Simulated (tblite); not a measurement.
**Question.** Give a GFN2-xTB geometry of InChI=1S/C6H9FSSi/c1-3-5(2)6-8-4-9(6)7/h1,5-6,9H,4H2,2H3/t5-,6-,9-/m1/s1.

**Answer.** 
```
atom  x, y, z in Å
C1    -2.2632   -1.2092    1.2415
C2    -1.6379   -0.8375    0.2911
C3    -0.8764   -0.3509   -0.8455
C4    -1.7933    0.3546   -1.8469
C5     0.2180    0.5881   -0.3372
S6     1.4466    1.0189   -1.6606
C7     2.7817    0.3562   -0.5759
Si8    1.5647   -0.1491    0.7996
F9     1.7849    0.7157    2.1419
H10   -2.8213   -1.5480    2.0625
H11   -0.4016   -1.2077   -1.3399
H12   -2.5383   -0.3364   -2.2346
H13   -2.3073    1.1856   -1.3680
H14   -1.2000    0.7395   -2.6742
H15   -0.2366    1.5125    0.0250
H16    3.3161   -0.4381   -1.0893
H17    3.4843    1.1490   -0.3301
H18    1.4708   -1.5368    1.1995
```

Any rigid rotation of these coordinates is as good. Atoms count from 1 in this order. Of the pairs four or more bonds apart, S6···H14 is among the closest relative to their van der Waals radii: 2.85 Å, 95 % of the sum of Bondi's values. The 4 C–C bonds span 1.197 Å (C1≡C2, drawn triple) to 1.530 Å (C3–C4, drawn single), a spread of 0.333 Å. The 4-membered ring C5–S6–C7–Si8 has internal angles of 85.3° to 93.3° (sum 360°, against 360° for a flat polygon); it is almost planar, 0.01 Å rms from its mean plane, widest ring torsion 1°. Si8 (fluorine-bound silicon) has angles from 85.3° to 119.7°.

Bonds between heavy atoms (Å): C1≡C2 1.197, C2–C3 1.452, C3–C4 1.530, C3–C5 1.529, C5–S6 1.856, S6–C7 1.843, C7–Si8 1.905, Si8–F9 1.612, C5–Si8 1.910.

Structure optimised with GFN2-xTB, isolated species.

Point group: C1 (no symmetry element, even within 0.4 Å). Its GFN2-xTB frequencies are all real (lowest 39 cm⁻¹). One conformer, not necessarily the lowest (C2–C3–C5–S6 169°).

The run took 1.7 s of wall time on one thread, Arm Neoverse N1 (aarch64), shared host with 64 logical CPUs at a one-minute load of 54. These figures are those of the optimisation.

These are computed values.
